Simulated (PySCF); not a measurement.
Gas-phase XPS of CoMe(CO)4, computed

CoMe(CO)4, C5H3CoO4 (singlet state).
Geometry (PBE0-D3(BJ)/def2-SVP, Å), atoms numbered from 1 in this order:
```
atom  x, y, z in Å
Co1    0.012   -0.001   -0.488
C2    -0.001   -0.016    1.560
H3    -1.034   -0.003    1.934
H4     0.526    0.866    1.948
H5     0.499   -0.919    1.935
C6     0.022    0.012   -2.270
O7     0.026    0.020   -3.408
C8     1.786    0.001   -0.284
O9     2.910    0.003   -0.089
C10   -0.889    1.525   -0.288
O11   -1.471    2.486   -0.095
C12   -0.888   -1.531   -0.307
O13   -1.468   -2.495   -0.125
```

Method used: delta-SCF UKS SCAN, pcX-2 on the ionised atom (unc-x2c-TZVPall on a metal), pcseg-1 elsewhere, spin-free X2C (PySCF 2.14.0). Each binding energy is the total energy of the core-ionised species, with the hole localised on one atom, minus that of the ground state; both are solved self-consistently, so orbital relaxation is included.

**Question.** Give the core binding energies atom by atom.

**Answer.** 
```csv
atom(s),environment,level,binding energy (eV),count
C2,carbon bonded to Co and 3 H,C 1s,290.15,1
O7/O9/O11/O13,oxygen bonded to C,O 1s,540.18,4
```

**Question.** Express the binding energy of O 1s of O7/O9/O11/O13 in atomic units and per mole.

**Answer.** 540.18 eV = 19.8512 Eh = 52119 kJ/mol.

Topologically equivalent atoms share the value of their first member; where this conformer doesn't relate them by symmetry, their own values could differ. The list is incomplete; no value stands for C 1s of C6, C8, C10, C12 (hole states with ⟨S²⟩ of 1 or more are left out). No level of cobalt is listed. Geometry: PBE0-D3(BJ)/def2-SVP; no solvent, vibrations or thermal averaging. Metal 2p energies of this one-determinant scheme are less reliable than its 1s energies.

Cost: the PySCF run behind this (13 atoms in its input) needed 3.1 min on one thread of Intel Xeon at 2.5 GHz, with a peak memory of 0.85 GiB. The host was shared with other jobs.
